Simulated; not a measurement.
The cluster Ag₃O⁺. The state is a singlet with charge 1. Geometry relaxed at B3LYP-D4/def2-SVP.

```xyz
4

Ag    0.473   -1.379    1.468
Ag   -0.034   -0.576   -1.987
Ag   -0.368    1.971    0.512
O    -0.071   -0.016    0.007
```

In the def2 sets Ag takes a core potential; there is no spin–orbit coupling. The structure comes from a short search, and lower isomers may exist.

Estimate the harmonic wavenumbers at RKS B3LYP-D4/def2-SVP (unscaled). Is this a minimum?

10, 49, 49, 174, 534, 534 cm⁻¹. Yes, no mode is imaginary beyond noise. Zero-point energy 8.1 kJ/mol. Hardware: 4 threads of Arm Neoverse V2 on a shared host. Wall time 22 s.
